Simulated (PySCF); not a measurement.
Match the calculated data to a structure.

All candidates are C5H13O2P.

* NMR, other nuclei: isotropic shieldings of nuclei other than C and H, by class: 173 (1 O), 218 (1 O), 274 (1 P) ppm [GIAO PBE0/pcSseg-1]
* 13C NMR: chemical shifts (computed TMS as zero) by class: 46.5 (1 C), 27.7 (1 C), 27.5 (1 C), 23.5 (1 C), 18.5 (1 C) ppm [GIAO PBE0/pcSseg-1]
* 1H NMR: chemical shifts (computed TMS as zero) by class: 2.26 (1 H), 1.60 (1 H), 1.47 (1 H), 1.37 (1 H), 1.35 (3 H), 1.25 (3 H), 1.02 (3 H) ppm [GIAO PBE0/pcSseg-1]
* Rotational structure: rotational constants A, B, C: 2.778, 1.036, 0.975 GHz [GFN2-xTB]
* Dipole: 2.58 D [PBE0/pcSseg-1]

Gas-phase values; electronic properties from PySCF, density fitting. Levels stand in brackets. One conformer (not necessarily the lowest) at the GFN2-xTB geometry, without solvent, vibrations or thermal averaging. Each NMR value is the plain mean over a class of atoms that symmetry, rotation or inversion makes alike.

**Question.** Which candidate is it?
A. `CC[P@H](=O)CCCO`
B. `COCCP(C)(C)=O`
C. `CC(C)C[P@](C)(=O)O`

**Answer.** C. It is `CC(C)C[P@](C)(=O)O`. Numbering: `[CH3:1][CH:2]([CH3:3])[CH2:4][P@:5]([CH3:6])(=[O:7])[OH:8]`. 5 carbons fall into 5 classes; from least to most shielded: sp3 carbon bound to phosphorus [C4] (46.5 ppm), methyl carbon [C1] (27.7 ppm), sp3 CH carbon [C2] (27.5 ppm), methyl carbon [C3] (23.5 ppm), sp3 carbon bound to phosphorus [C6] (18.5 ppm). Hydrogen classes from least to most shielded: 1 H on a hydroxyl oxygen, O8 (2.26 ppm), 1 H on an sp3 carbon bound to phosphorus, C4 (1.60 ppm), 1 H on an sp3 CH carbon, C2 (1.47 ppm), 1 H on an sp3 carbon bound to phosphorus, C4 (1.37 ppm), 3 H on an sp3 carbon bound to phosphorus, C6 (1.35 ppm), 3 H on a methyl carbon, C3 (1.25 ppm, a mean of values up to 1.8 ppm apart in this geometry), 3 H on a methyl carbon, C1 (1.02 ppm). The other shieldings belong to: 173 ppm, phosphoryl oxygen [O7]; 218 ppm, hydroxyl oxygen [O8]; 274 ppm, phosphoryl phosphorus [P5]. The optimised geometry has point group C1 and is an asymmetric top.

The others, at the same levels:
- `CC[P@H](=O)CCCO` fails: its computed 13C shifts are 62.8 (1 C), 30.6 (1 C), 29.2 (1 C), 27.9 (1 C), 5.9 (1 C) ppm, 1H shifts are 7.25 (1 H), 4.24 (1 H), 4.01 (1 H), 2.85 (1 H), 2.33 (1 H), 2.23 (1 H), 1.98 (1 H), 1.33 (3 H), 1.24 (1 H), 1.22 (1 H), 1.09 (1 H) ppm and rotational constant A is 3.194 GHz (against 2.778 GHz).
- `COCCP(C)(C)=O` fails: it has 4 carbon classes against 5; its computed 13C shifts are 69.7 (1 C), 60.6 (1 C), 36.3 (1 C), 23.2 (2 C) ppm, 1H shifts are 3.87 (2 H), 3.55 (3 H), 1.53 (2 H), 1.28 (6 H) ppm and rotational constant A is 2.914 GHz (against 2.778 GHz).

Each candidate is one conformer, not necessarily the lowest. The conformers computed, where there is a choice (atom-mapped SMILES and torsion angles):
- `[CH3:1][CH:2]([CH3:3])[CH2:4][P@:5]([CH3:6])(=[O:7])[OH:8]`: C1–C2–C4–P5 -172°, C2–C4–P5–C6 59°, H–O8–P5–C4 127°
- `[CH3:1][O:2][CH2:3][CH2:4][P:5]([CH3:6])([CH3:7])=[O:8]`: C1–O2–C3–C4 -164°, O2–C3–C4–P5 55°, C3–C4–P5–C6 163°

The conformers of `CC[P@H](=O)CCCO` aren't listed.

Timing: 3 timed runs behind this (PBE0/pcSseg-1 NMR shielding; inputs of 21 atoms) took 19 s to 1.9 min of wall time each, on one thread of AMD EPYC 9R45 or Arm Neoverse N1 (where recorded). Some hosts were shared with other jobs, which can slow a run.
